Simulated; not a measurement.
Consider the redistribution: `N[SiH]1NC[SiH2]1` + `CB(O)[SiH3]` → `[SiH3][SiH]1NC[SiH2]1` + `CB(N)O`.

Computed with an electronic-structure code on PBE0-D4/def2-TZVP structures; ΔE is electronic, products minus reactants. CBS: MP2 limit from def2 TZ/QZ plus the TZ coupled-cluster correction, frozen cores. This one scheme is used for every species. Each species was taken in one conformer, which may not be the lowest.

`N[SiH]1NC[SiH2]1`:

Cartesian coordinates in Å:
```
N 0.283 1.711 1.625
Si 0.743 0.461 0.556
N 0.084 0.606 -1.031
C -0.534 -0.653 -1.463
Si -0.360 -1.573 0.210
H -0.677 1.922 1.842
H 0.923 2.073 2.311
H 2.230 0.460 0.695
H 0.168 1.353 -1.703
H 0.016 -1.151 -2.270
H -1.571 -0.521 -1.792
H 0.362 -2.874 0.134
H -1.667 -1.816 0.885
```

`CB(O)[SiH3]`:

Z-matrix (Å, degrees):
```
C
B 1 1.563
H 1 1.096 2 110.5
H 1 1.096 2 110.5 3 116.3
H 1 1.093 2 112.8 3 -121.8
O 2 1.359 1 117.7 3 121.7
Si 2 2.044 1 122.0 3 -58.3
H 6 0.961 2 114.0 1 -180.0
H 7 1.491 2 111.4 1 60.2
H 7 1.495 2 111.4 1 -179.7
H 7 1.491 2 111.5 1 -59.6
```

`[SiH3][SiH]1NC[SiH2]1`:

Z-matrix (Å, degrees):
```
Si
Si 1 2.346
H 1 1.489 2 110.3
H 1 1.490 2 110.5 3 120.0
H 1 1.491 2 111.4 3 -119.9
N 2 1.733 1 115.6 3 55.9
Si 2 2.330 1 120.1 3 -32.7
H 2 1.497 1 107.6 3 -173.8
C 6 1.465 2 110.5 1 -115.7
H 6 1.007 2 130.8 1 59.6
H 7 1.488 2 119.6 1 0.4
H 7 1.488 2 120.1 1 -138.5
H 9 1.097 6 113.2 2 116.7
H 9 1.097 6 112.9 2 -120.4
```

`CB(N)O`:

Cartesian coordinates in Å:
```
C 0.301 0.239 -1.140
B -0.256 -0.041 0.310
N 0.583 -0.419 1.370
O -1.599 0.073 0.603
H 0.071 1.262 -1.456
H 1.382 0.108 -1.223
H -0.166 -0.426 -1.874
H 0.230 -0.597 2.295
H 1.574 -0.532 1.272
H -2.121 0.332 -0.157
```

| species | CCSD(T)/def2-TZVPP energy (Eh) |
| --- | --- |
| `N[SiH]1NC[SiH2]1` | -730.32653 |
| `CB(O)[SiH3]` | -431.25731 |
| `[SiH3][SiH]1NC[SiH2]1` | -965.26094 |
| `CB(N)O` | -196.34808 |

(1) Work out ΔE.

Largest T1 diagnostic among the species: 0.013.

Answers

(1) ΔE = (-965.26094) + (-196.34808) − (-730.32653) − (-431.25731) = -0.02518 Eh = -66.1 kJ/mol. CCSD(T)/CBS gives -65.1 kJ/mol.

Wall times of runs on species here (10 to 14 atoms): PBE0-D4/def2-TZVPP single point (4 runs), 2.5 to 5.5 s each on 2 to 4 threads; PBE0-D4/def2-TZVP relaxation (4 runs), 27 to 71 s each on 2 to 4 threads; PBE0-D4/def2-TZVP vibrational analysis (2 runs), 2.7 to 3.1 min each on 2 threads; CCSD(T)/def2-TZVPP single point (4 runs), 37 s to 16 min each on 2 to 4 threads, plus one NVIDIA H100 GPU for one of the runs. They ran on various Arm Neoverse and Intel Xeon processors (where recorded). Some hosts and some GPUs were shared, so the times are rough. The program was a development build.
